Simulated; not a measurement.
Consider the cleavage of the Si–Si bond: `C[SiH2][SiH](C)F` + HCl → `C[SiH](F)Cl` + `C[SiH3]`.

Computed with an electronic-structure code on PBE0-D4/def2-TZVP structures; ΔE is electronic, products minus reactants. CCSD(T)/CBS is the MP2 limit (def2-TZVPP, def2-QZVPP) plus CCSD(T) − MP2 in def2-TZVPP, frozen cores. This one scheme is used for every species. DFT in def2-TZVPP. Each species was taken in one conformer, which may not be the lowest.

Is it downhill or uphill in electronic energy at CCSD(T)/CBS, and by how much? (Best estimate.)

Computed: Downhill: ΔE = -1.26 eV.

What do these levels give: PBE-D4, PBE0-D4, BHLYP-D4, ωB97X-V, revPBE, PBE0, HF/def2-TZVPP, SCS-MP2/def2-TZVPP, MP2/def2-QZVPP, SCS-MP2/def2-QZVPP, HF/CBS(def2), CCSD/CBS(def2)? (Best estimate.)

The calculation gave: PBE-D4 -1.10, PBE0-D4 -1.16, BHLYP-D4 -1.31, ωB97X-V -1.25, revPBE -1.13, PBE0 -1.19, HF/def2-TZVPP -1.46, SCS-MP2/def2-TZVPP -1.34, MP2/def2-QZVPP -1.35, SCS-MP2/def2-QZVPP -1.35, HF/CBS(def2) -1.47, CCSD/CBS(def2) -1.28 eV.

Largest T1 diagnostic among the species: 0.011.

Leaving LDA and LC-ωPBE aside and taking each functional with its dispersion term where it has one, the values, not all of them listed here, spread over 0.23 eV, from ωB97M-V to PBE-D4. From PBE to PBE0 (25 % exact exchange), in def2-TZVPP and without D4, ΔE moves by −0.06 eV.

Wall-clock times of runs on species here (2 to 14 atoms): CCSD(T)/def2-QZVPP single point, 0.95 s on 2 threads; PBE0-D4/def2-TZVP vibrational analysis (4 runs), 1.5 s to 1.8 min each on 2 to 4 threads. They ran on AMD EPYC 9R45 or Arm Neoverse V2 (where recorded). Some hosts were shared, and the program was a development build.
